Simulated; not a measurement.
Question: These are the eigenvalues of the occupied orbitals of an atom or ion with whole-number occupations (hartree). All-electron calculation, Dirac Kohn-Sham, PBE, spin-unpolarised, spherical densities, finite nucleus; Fermi nuclear charge, rms radius of each element as measured or else 0.836 A^(1/3) + 0.57 fm. Program: a radial shooting solver on a logarithmic mesh with Libxc functionals.

| orbital | eigenvalue |
|---|---|
| 1s1/2 | -6375.340 |
| 2s1/2 | -1272.667 |
| 2p1/2 | -1237.799 |
| 2p3/2 | -913.2322 |
| 3s1/2 | -337.4339 |
| 3p1/2 | -320.5759 |
| 3p3/2 | -242.7707 |
| 3d3/2 | -216.3172 |
| 3d5/2 | -202.4158 |
| 4s1/2 | -94.35538 |
| 4p1/2 | -86.21704 |
| 4p3/2 | -64.38574 |
| 4d3/2 | -51.66798 |
| 4d5/2 | -48.00723 |
| 4f5/2 | -31.27870 |
| 4f7/2 | -30.21891 |
| 5s1/2 | -23.60305 |
| 5p1/2 | -20.05209 |
| 5p3/2 | -14.00492 |
| 5d3/2 | -8.82392 |
| 5d5/2 | -7.95110 |
| 6s1/2 | -4.14644 |
| 6p1/2 | -2.95281 |
| 5f5/2 | -1.98015 |
| 6p3/2 | -1.83277 |
| 5f7/2 | -1.81524 |
| 7s1/2 | -0.56693 |
| 6d3/2 | -0.55019 |
| 6d5/2 | -0.47343 |

Which element is it, and in what charge state? The configuration may be excited. Open shells, if any, fill j = l - 1/2 first.

Answer: Z = 108, hassium, charge +1: Hs+ in [Rn] 5f14 6d5 7s2. The list shows which subshells hold electrons but not how many an open one holds; the 1s level, -6375.3 hartree, gives Z - s = 112.9 by -(Z - s)^2/2, which with screening and relativity narrows Z to a few neighbours, and the depths of the outer levels then fix element, charge and occupations together.

Run time: the run behind this took 0.33 s on one thread (processor not recorded).
